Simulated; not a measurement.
Values are calculated unless marked as measured or tabulated.
Cm XIII, 84 electrons, occupied as [Hg] 5f2 6p2. Code: a radial shooting solver on a logarithmic mesh with Libxc functionals. Model: Dirac Kohn-Sham, PBE, spin-unpolarised, spherical densities, finite nucleus; open shells fill j = l - 1/2 first; Fermi nuclear charge, rms radius 5.8153 fm.

Normalised radial functions P(r) = r R(r) (large component), r in bohr:

r           5d5/2
0.001227   0.0000
0.001637   0.0001
0.002183   0.0002
0.002911   0.0004
0.003852   0.0009
0.005138   0.0020
0.006853   0.0043
0.00914    0.0094
0.01219    0.0197
0.01613    0.0395
0.02151    0.0774
0.02869    0.1435
0.03827    0.2464
0.05063    0.3769
0.06753    0.5028
0.09007    0.5274
0.1201     0.3296
0.1602    -0.1234
0.212     -0.6083
0.2828    -0.7318
0.3771    -0.1983
0.503      0.7085
0.6656     1.2885
0.8877     1.1823
1.184      0.6523
1.579      0.2115
2.106      0.0359
2.787      0.0028
3.717      0.0001

5d5/2: eigenvalue -307.64 eV, 2 radial nodes at r = 0.150, 0.403 bohr, <r> = 0.789 bohr, 90 % of the charge inside 1.13 bohr.

The run behind this needed 0.24 s of wall time on one thread (processor not recorded).
